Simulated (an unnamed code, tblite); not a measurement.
Removing and adding an electron: GeC3 (the lowest singlet isomer of a short search). Total charge 0; singlet. Geometry: PBE-D4/def2-TZVP. The unnamed code, gas phase; energy differences of separate SCF runs; the oxidised species was run as a doublet alone; the reduced species was run as a doublet alone.

```xyz
4

Ge    1.033    1.262    0.355
C    -0.853   -1.039   -0.297
C    -0.674    0.318    0.144
C     0.494   -0.541   -0.202
```

The xTB rows come from tblite. Correlated methods freeze 12 core orbitals; core or outer-core shells of Ge are correlated, in sets that lack core-valence functions. The structure comes from a short search, and lower isomers may exist.

| level | −HOMO (eV) | vertical IE (eV) | −LUMO (eV) | vertical EA (eV) | HOMO–LUMO gap (eV) | IE − EA (eV) |
| --- | --- | --- | --- | --- | --- | --- |
| GFN2-xTB | 9.85 | 14.21 | 8.31 | 4.03 | 1.54 | 10.18 |
| HF/def2-TZVPP | – | 7.85 | – | – | – | – |
| PBE0-D4/def2-TZVP | 6.53 | 8.67 | 3.92 | – | 2.61 | – |
| MP2/def2-TZVPP | – | 8.81 | – | – | – | – |
| CCSD(T)/def2-TZVPP | – | 8.71 | – | – | – | – |

Estimate the rows for GFN1-xTB, PBE-D4/def2-TZVP, r2SCAN-D4/def2-TZVP, CCSD/def2-TZVPP.


```csv
level,−HOMO (eV),vertical IE (eV),−LUMO (eV),vertical EA (eV),HOMO–LUMO gap (eV),IE − EA (eV)
GFN1-xTB,9.63,13.25,8.42,–,1.20,–
PBE-D4/def2-TZVP,5.31,8.57,4.76,–,0.55,–
r2SCAN-D4/def2-TZVP,5.57,8.64,4.66,–,0.91,–
CCSD/def2-TZVPP,–,8.70,–,–,–,–
```

Run but left out: PBE-D4/def2-TZVPD, r2SCAN-D4/def2-TZVPD, PBE0-D4/def2-TZVPD (singlet: restricted singlet, unstable towards broken spin symmetry at other levels and untested here).   Raw xTB energy differences between charge states are shifted by several eV; the methods need an empirical correction for them.

Wall times with 4 atoms in the input: PBE-D4/def2-TZVP single point in the unnamed code (2 runs), 1.1 to 1.6 s each on 4 threads; PBE0-D4/def2-TZVP single point in the unnamed code (2 runs), 1.1 to 2.2 s each on 4 threads; r2SCAN-D4/def2-TZVP single point in the unnamed code (2 runs), 2 to 4.1 s each on 4 threads; CCSD(T)/def2-TZVPP single point in the unnamed code (2 runs), 13 to 49 s each on 4 threads. They ran on Arm Neoverse V1. Each time covers all that its run computed. The hosts were shared, and the unnamed code was a development build.
